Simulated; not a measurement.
## Loss of C2H2: C4H3F3 → C2HF3 + C2H2

Species: C4H3F3 `FC1C=CC1(F)F`, singlet; C2HF3 (trifluoroethylene) `FC=C(F)F`, singlet; C2H2 `C#C`, singlet. 

Shapes, held fixed at every level: PBE0-D4/def2-TZVP. Programs: an electronic-structure code. The zero-point and thermal change to 298 K, harmonic and unscaled (PBE0-D4/def2-TZVP), is -12.9 kJ/mol.

```
               level                    kind  ΔH(298 K) (kJ/mol)  less CCSD(T)/CBS estimate core time (sum over the molecules)
 B3LYP-D4/def2-TZVPP           global hybrid              +173.8                      -14.2                               15 s
  wB97X-V/def2-TZVPP  range-separated hybrid              +211.6                      +23.6                               23 s
      MP2/def2-TZVPP     perturbation theory              +191.0                       +3.0                                  –
    CCSD(T)/def2-SVP   coupled cluster or CI              +189.9                       +1.9                               27 s
  CCSD(T)/def2-TZVPP   coupled cluster or CI              +184.9                       -3.1                            5.9 min
     CCSD/def2-TZVPP   coupled cluster or CI              +184.2                       -3.8                                  –
CCSD(T)/CBS estimate   coupled cluster or CI              +188.0                        0.0                            7.5 min
```

The highest level, CCSD(T)/CBS estimate, gives ΔH(298 K) = +188.0 kJ/mol; the levels span +173.8 to +211.6. The column of differences is taken from that level and isn't an error. No measured value is set beside it here. The CBS estimate extrapolates MP2 from def2-TZVPP and def2-QZVPP and adds CCSD(T) − MP2 in the triple-zeta set, cores frozen. Core time is wall time times threads, on shared x86 and Arm servers, and rough.

Wall-clock times with 4 to 10 atoms in the input, where recorded: B3LYP-D4/def2-TZVPP single point (3 runs), 0.45 to 2.6 s each; CCSD(T)/def2-SVP single point (3 runs), 0.25 to 5.5 s each; wB97X-V/def2-TZVPP single point (3 runs), 0.85 to 3.9 s each; CCSD(T)/def2-TZVPP single point (3 runs), 1.1 to 69 s each; PBE0-D4/def2-TZVP vibrational analysis (3 runs), 6 s to 1.7 min each. They ran on 2 to 4 threads of Intel Xeon 6975P-C (where recorded). The times give a sense of scale, and aren't a controlled comparison. Some hosts were shared, and the program was a development build.
